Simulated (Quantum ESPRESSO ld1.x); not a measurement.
The run below uses ld1.x (Quantum ESPRESSO 7.5).

```
 &input
    zed=85.0,
    iswitch=1,
    rel=1,
    dft='PBE',
    config='[Hg] 6p1',
    verbosity='high',
    prefix='ld1',
    max_out_wfc=37,
    file_charge='ld1.rho',
 /
```

It prints:

```
     Program LD1 v.7.5 starts

     --------------------------- All-electron run ----------------------------

     scalar relativistic calculation

     atomic number is 85.00
     dft =PBE   lsd =0 sic =0 latt =0  beta=0.20 tr2=1.0E-14
     Exchange-correlation= PBE
                           (   1   4   3   4   0   0   0)
     mesh =2131 r(mesh) =  99.22091 a.u. xmin = -8.00 dx = 0.00800
     1 Ry =  13.60569312 eV, c = 137.03599908

     n l     nl                  e(Ry)          e(Ha)          e(eV)
     1 0     1S 1( 2.00)   -7054.974103904   -3527.487051952 -95987.8126484
     2 0     2S 1( 2.00)   -1281.538214028    -640.769107014 -17436.2156655
     2 1     2P 1( 6.00)   -1089.998583020    -544.999291510 -14830.1862251
     3 0     3S 1( 2.00)    -315.044063931    -157.522031966  -4286.3928541
     3 1     3P 1( 6.00)    -260.724331172    -130.362165586  -3547.3352396
     4 0     4S 1( 2.00)     -76.589366695     -38.294683348  -1042.0514197
     4 1     4P 1( 6.00)     -58.806250997     -29.403125498   -800.0998048
     3 2     3D 1(10.00)    -207.968555005    -103.984277502  -2829.5563386
     5 0     5S 1( 2.00)     -16.808955532      -8.404477766   -228.6974907
     5 1     5P 1( 6.00)     -11.679977663      -5.839988831   -158.9141918
     4 2     4D 1(10.00)     -39.039226298     -19.519613149   -531.1557328
     6 0     6S 1( 2.00)      -4.253694332      -2.126847166    -57.8744597
     5 2     5D 1(10.00)      -5.977683124      -2.988841562    -81.3305222
     4 3     4F 1(14.00)     -17.414999559      -8.707499780   -236.9431397
     6 1     6P 1( 1.00)      -3.090247293      -1.545123647    -42.0449563

     final scf error:  2.7E-15 reached in  27 iterations

     Etot =  -45728.954114 Ry,  -22864.477057 Ha, -622174.116512 eV

     Ekin =   52281.730134 Ry,   26140.865067 Ha,  711329.176144 eV
     Encl = -114370.882919 Ry,  -57185.441459 Ha,-1556095.135201 eV
     Eh   =   17179.857199 Ry,    8589.928600 Ha,  233743.864950 eV
     Exc  =    -819.658529 Ry,    -409.829264 Ha,  -11152.022405 eV

     normalization and overlap integrals

     s(1S/1S) =  1.000000  <r> =   0.0153  <r2> =    0.0003  r(max) =   0.0093
     s(1S/2S) = -0.044576
     s(1S/3S) = -0.019547
     s(1S/4S) = -0.009786
     s(1S/5S) = -0.004639
     s(1S/6S) = -0.001960
     s(2S/2S) =  1.000000  <r> =   0.0643  <r2> =    0.0049  r(max) =   0.0542
     s(2S/3S) = -0.012706
     s(2S/4S) = -0.006055
     s(2S/5S) = -0.002839
     s(2S/6S) = -0.001197
     s(2P/2P) =  1.000000  <r> =   0.0588  <r2> =    0.0042  r(max) =   0.0455
     s(2P/3P) = -0.009776
     s(2P/4P) = -0.004428
     s(2P/5P) = -0.001952
     s(2P/6P) = -0.000768
     s(3S/3S) =  1.000000  <r> =   0.1658  <r2> =    0.0315  r(max) =   0.1534
     s(3S/4S) = -0.004457
     s(3S/5S) = -0.002013
     s(3S/6S) = -0.000843
     s(3P/3P) =  1.000000  <r> =   0.1685  <r2> =    0.0329  r(max) =   0.1546
     s(3P/4P) = -0.003707
     s(3P/5P) = -0.001575
     s(3P/6P) = -0.000616
     s(4S/4S) =  1.000000  <r> =   0.3632  <r2> =    0.1488  r(max) =   0.3442
     s(4S/5S) = -0.001442
     s(4S/6S) = -0.000591
     s(4P/4P) =  1.000000  <r> =   0.3884  <r2> =    0.1713  r(max) =   0.3640
     s(4P/5P) = -0.001150
     s(4P/6P) = -0.000441
     s(3D/3D) =  1.000000  <r> =   0.1528  <r2> =    0.0273  r(max) =   0.1256
     s(3D/4D) = -0.002719
     s(3D/5D) = -0.000968
     s(5S/5S) =  1.000000  <r> =   0.7881  <r2> =    0.6947  r(max) =   0.7359
     s(5S/6S) = -0.000366
     s(5P/5P) =  1.000000  <r> =   0.8937  <r2> =    0.8979  r(max) =   0.8166
     s(5P/6P) = -0.000263
     s(4D/4D) =  1.000000  <r> =   0.4063  <r2> =    0.1903  r(max) =   0.3699
     s(4D/5D) = -0.000782
     s(6S/6S) =  1.000000  <r> =   1.8098  <r2> =    3.6475  r(max) =   1.6642
     s(5D/5D) =  1.000000  <r> =   1.1081  <r2> =    1.4025  r(max) =   0.9659
     s(4F/4F) =  1.000000  <r> =   0.4176  <r2> =    0.2070  r(max) =   0.3280
     s(6P/6P) =  1.000000  <r> =   2.1748  <r2> =    5.2730  r(max) =   1.9687

     ------------------------ End of All-electron run ------------------------
```

Run on one thread of a shared host, so times are rough (Intel(R) Xeon(R) Processor @ 2.60GHz): 0.52 s of CPU time, 2.2 s wall, 27 iterations on 2131 mesh points.
